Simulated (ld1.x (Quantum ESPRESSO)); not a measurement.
**Logarithmic derivatives: Pa (Z = 91), TM**

protactinium, norm-conserving Troullier–Martins (Kleinman–Bylander form), made with ld1.x (Quantum ESPRESSO) 7.5 (PBE, fully relativistic). Core [Xe] 4f14 5d10, reference 5f2 6s2 6p6 6d2 7s1 7p0. Waves: 6s (bound): rc 2.70 bohr; 6p (bound): rc 2.60 bohr; 5f (bound): rc 1.50 bohr; 6d (bound): rc 2.80 bohr. Local part: the d channel. Core correction: none.

Open shells are filled in proportion to 2j + 1 (rel_dist='average').

Occupied shells without a wave of their own: 7s. They enter only through the test configuration that unscreens the potential.

The phase is arctan(r·u′/u) with u = r·R(r), unwrapped; energies in Ry, scanned from -5 to 5 Ry. A pole is an energy at which the radial function vanishes at the test radius. The pseudo phase is shifted by a multiple of π to meet the all-electron one at the reference energy, and phase errors are pseudo minus all-electron; the curves can meet again beyond the range given. Levels narrower than the energy grid can be missing from the lists of poles.

For each channel, where are the poles, and over which energies does the pseudopotential scatter like the atom?

```json
{"channel": "s", "radius (bohr)": "3.07", "reference energy (Ry)": "-3.28", "poles, all-electron": "-3.21, 2.58", "poles, pseudo": "-3.21, 1.43", "unbroken range about the reference energy with phases within 0.05 rad": "below -1.0", "phase error 1 Ry above the reference energy (rad)": "-0.004"}
{"channel": "p1/2", "radius (bohr)": "3.07", "reference energy (Ry)": "-2.04", "poles, all-electron": "-1.88, 3.66", "poles, pseudo": "-1.88, 3.38", "unbroken range about the reference energy with phases within 0.05 rad": "below 0.4", "phase error 1 Ry above the reference energy (rad)": "-0.002"}
{"channel": "p3/2", "radius (bohr)": "3.07", "reference energy (Ry)": "-1.44", "poles, all-electron": "-1.13, 4.58", "poles, pseudo": "-1.14, 3.66", "unbroken range about the reference energy with phases within 0.05 rad": "below 0.6", "phase error 1 Ry above the reference energy (rad)": "-0.006"}
{"channel": "d3/2", "radius (bohr)": "3.07", "reference energy (Ry)": "-0.16", "poles, all-electron": "0.87", "poles, pseudo": "0.94", "unbroken range about the reference energy with phases within 0.05 rad": "not even at the reference energy", "phase error 1 Ry above the reference energy (rad)": "+0.016"}
{"channel": "d5/2", "radius (bohr)": "3.07", "reference energy (Ry)": "-0.13", "poles, all-electron": "1.01", "poles, pseudo": "0.94", "unbroken range about the reference energy with phases within 0.05 rad": "not even at the reference energy", "phase error 1 Ry above the reference energy (rad)": "-0.017"}
{"channel": "f5/2", "radius (bohr)": "3.07", "reference energy (Ry)": "-0.14", "poles, all-electron": "-0.00, 3.95", "poles, pseudo": "0.00, 4.67", "unbroken range about the reference energy with phases within 0.05 rad": "below 1.1", "phase error 1 Ry above the reference energy (rad)": "+0.027"}
{"channel": "f7/2", "radius (bohr)": "3.07", "reference energy (Ry)": "-0.09", "poles, all-electron": "0.07, 4.01", "poles, pseudo": "0.07, 4.73", "unbroken range about the reference energy with phases within 0.05 rad": "below 1.1", "phase error 1 Ry above the reference energy (rad)": "+0.027"}
```

A Bessel basis up to 400 Ry misses an occupied level by 0.02 Ry, so cutoffs and ghosts were not judged. The potential misses its own reference levels by up to 0.8 eV.

Phases in the s channel:

| E (Ry) | all-electron | pseudo |
| --- | --- | --- |
| -5.00 | 1.401 | 1.401 |
| -4.48 | 1.384 | 1.384 |
| -3.96 | 1.353 | 1.352 |
| -3.44 | 1.131 | 1.128 |
| -2.92 | -1.722 | -1.723 |
| -2.40 | -1.783 | -1.786 |
| -1.88 | -1.832 | -1.841 |
| -1.36 | -1.902 | -1.924 |
| -0.84 | -2.032 | -2.106 |
| -0.32 | -2.371 | -2.798 |
| 0.20 | -3.474 | -4.172 |
| 0.72 | -4.280 | -4.544 |
| 1.24 | -4.518 | -4.678 |
| 1.76 | -4.623 | -4.762 |
| 2.28 | -4.685 | -4.841 |
| 2.80 | -4.731 | -4.955 |
| 3.32 | -4.770 | -5.249 |
| 3.84 | -4.810 | -6.700 |
| 4.36 | -4.859 | -7.511 |
| 4.88 | -4.931 | -7.687 |

The run behind this took 7.4 s on one thread (processor not recorded).
